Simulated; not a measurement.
Cm III, 94 electrons, occupied as [Hg] 5f8 6p5 6d1 (not the ground configuration). Calculated with a radial shooting solver on a logarithmic mesh with Libxc functionals: scalar-relativistic Kohn-Sham, LDA (Slater exchange, Perdew-Wang correlation), spin-unpolarised, spherical densities, finite nucleus; Fermi nuclear charge, rms radius 5.8153 fm.

Local quantities along the radius. ELF = 1/(1 + alpha^2) is the electron localisation function; alpha = (tau - tau_W)/tau_unif compares the Pauli kinetic energy density with that of the uniform gas. tau is taken from the large components.

| r (bohr) | ELF | alpha |
|---|---|---|
| 0.0008333 | 1.000 | 0.01874 |
| 0.0009701 | 1.000 | 0.02012 |
| 0.001129 | 1.000 | 0.02180 |
| 0.001325 | 0.999 | 0.02397 |
| 0.001543 | 0.999 | 0.02654 |
| 0.001796 | 0.999 | 0.02976 |
| 0.002091 | 0.999 | 0.03386 |
| 0.002454 | 0.998 | 0.03947 |
| 0.002857 | 0.998 | 0.04655 |
| 0.003326 | 0.997 | 0.05607 |
| 0.003903 | 0.995 | 0.06998 |
| 0.004543 | 0.992 | 0.08879 |
| 0.005289 | 0.987 | 0.1160 |
| 0.006158 | 0.976 | 0.1565 |
| 0.007226 | 0.953 | 0.2221 |
| 0.008412 | 0.907 | 0.3195 |
| 0.009793 | 0.819 | 0.4694 |
| 0.0114 | 0.677 | 0.6903 |
| 0.01338 | 0.502 | 0.9951 |
| 0.01558 | 0.379 | 1.279 |
| 0.01813 | 0.336 | 1.407 |
| 0.02111 | 0.375 | 1.292 |
| 0.02477 | 0.492 | 1.016 |
| 0.02884 | 0.626 | 0.7729 |
| 0.03357 | 0.719 | 0.6254 |
| 0.0394 | 0.745 | 0.5852 |
| 0.04586 | 0.692 | 0.6670 |
| 0.05339 | 0.556 | 0.8935 |
| 0.06216 | 0.402 | 1.219 |
| 0.07294 | 0.353 | 1.353 |
| 0.08492 | 0.451 | 1.104 |
| 0.09886 | 0.611 | 0.7981 |
| 0.1151 | 0.699 | 0.6555 |
| 0.1351 | 0.656 | 0.7247 |
| 0.1572 | 0.471 | 1.059 |
| 0.183 | 0.319 | 1.463 |
| 0.2148 | 0.395 | 1.239 |
| 0.2501 | 0.603 | 0.8113 |
| 0.2911 | 0.711 | 0.6375 |
| 0.3389 | 0.675 | 0.6932 |
| 0.3977 | 0.483 | 1.034 |
| 0.463 | 0.309 | 1.494 |
| 0.539 | 0.370 | 1.306 |
| 0.6275 | 0.573 | 0.8633 |
| 0.7363 | 0.638 | 0.7537 |
| 0.8572 | 0.555 | 0.8961 |
| 0.9979 | 0.441 | 1.126 |
| 1.162 | 0.402 | 1.219 |
| 1.363 | 0.448 | 1.110 |
| 1.587 | 0.493 | 1.014 |
| 1.848 | 0.467 | 1.069 |
| 2.168 | 0.346 | 1.373 |
| 2.524 | 0.193 | 2.046 |
| 2.939 | 0.081 | 3.364 |
| 3.421 | 0.030 | 5.672 |
| 4.015 | 0.011 | 9.577 |
| 4.674 | 0.004 | 15.81 |
| 5.441 | 0.001 | 28.52 |
| 6.334 | 0.000 | 60.62 |
| 7.433 | 0.000 | 168.7 |
| 8.653 | 0.000 | 575.2 |

On this mesh the ELF has minima near r = 0.018, 0.073, 0.18, 0.46, 1.2 bohr, which separate the shells, and maxima near 0.039 (0.74), 0.12 (0.70), 0.29 (0.71), 0.74 (0.64), 1.6 (0.49).

Run time: the run behind this took 0.17 s on one thread (processor not recorded).
